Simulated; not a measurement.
The numbers below are computed, except where a source is named.
Ts I, 117 electrons, occupied as [Rn] 5f14 6d10 7s2 7p3 7d2 (a chosen configuration; the ground configuration is not known). Level of theory: Dirac Kohn-Sham, BLYP, spin-unpolarised, spherical densities, point nucleus; open shells are shared between the two j in proportion to 2j + 1 (a radial shooting solver on a logarithmic mesh with Libxc functionals).

X-ray form factor f0, the Fourier transform of the density (f0(0) = 117):

sin(theta)/lambda (1/angstrom)  f0 (electrons)
0.05                                   114.655
0.1                                    110.236
0.15                                   105.240
0.2                                     99.935
0.25                                    94.619
0.3                                     89.504
0.4                                     80.251
0.5                                     72.398
0.6                                     65.756
0.8                                     55.179
1                                       47.234
1.25                                    39.959
1.5                                     34.655
2                                       26.876

Cost: the run behind this took 0.16 s on one thread (processor not recorded).
